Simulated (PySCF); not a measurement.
Computed magnetic data of one metal complex (SC-NEVPT2 in the d shell, PySCF, with spin-orbit coupling):

```json
{"T / K": "2", "χT / cm³ K mol⁻¹": "0.662", "μeff / μB": "2.30"}
{"T / K": "5", "χT / cm³ K mol⁻¹": "0.699", "μeff / μB": "2.36"}
{"T / K": "10", "χT / cm³ K mol⁻¹": "0.760", "μeff / μB": "2.47"}
{"T / K": "20", "χT / cm³ K mol⁻¹": "0.883", "μeff / μB": "2.66"}
{"T / K": "30", "χT / cm³ K mol⁻¹": "1.002", "μeff / μB": "2.83"}
{"T / K": "50", "χT / cm³ K mol⁻¹": "1.215", "μeff / μB": "3.12"}
{"T / K": "75", "χT / cm³ K mol⁻¹": "1.434", "μeff / μB": "3.39"}
{"T / K": "100", "χT / cm³ K mol⁻¹": "1.619", "μeff / μB": "3.60"}
{"T / K": "150", "χT / cm³ K mol⁻¹": "1.929", "μeff / μB": "3.93"}
{"T / K": "200", "χT / cm³ K mol⁻¹": "2.170", "μeff / μB": "4.17"}
{"T / K": "250", "χT / cm³ K mol⁻¹": "2.355", "μeff / μB": "4.34"}
{"T / K": "300", "χT / cm³ K mol⁻¹": "2.498", "μeff / μB": "4.47"}
```

Powder magnetisation at 2 K: 0.29 μB at 0.5 T, 0.54 μB at 1 T, 0.86 μB at 2 T, 1.03 μB at 3 T, 1.17 μB at 5 T, 1.25 μB at 7 T.

Q: Which of these complexes, all computed at model or optimised geometries, gave the data?
A. [CrBr4]2- (d4, distorted tetrahedral)
B. [CrF3]- (d4, trigonal planar)
C. [Fe(NCS)6]4- (d6, octahedral)
D. [Mn(OH)6]3- (d4, octahedral)

A: B. [CrF3]- (d4, trigonal planar) has NEVPT2: 2S+1 = 5, 4.47 μB at 300 K, 2.47 μB at 10 K, 1.25 μB at 7 T. The others: [CrBr4]2- (d4, distorted tetrahedral) has NEVPT2: 2S+1 = 5, 4.88 μB at 300 K, 4.80 μB at 10 K, 3.64 μB at 7 T; [Mn(OH)6]3- (d4, octahedral) has NEVPT2: 2S+1 = 5, 4.88 μB at 300 K, 4.75 μB at 10 K, 3.32 μB at 7 T; [Fe(NCS)6]4- (d6, octahedral) has NEVPT2: 2S+1 = 5, 5.68 μB at 300 K, 5.08 μB at 10 K, 3.63 μB at 7 T.

On [CrF3]-: The geometry is a model, and the complex may not exist in this form. The ground state is orbitally degenerate in this regular structure, which would distort (Jahn–Teller), so its moment is that of the undistorted model.

Time and hardware: 4 timed runs behind this (inputs of 4 to 19 atoms) took 8 s to 2.6 min of wall time each, on one thread of Arm Neoverse V1 or Arm Neoverse V2. The hosts were shared with other jobs, which can slow a run.
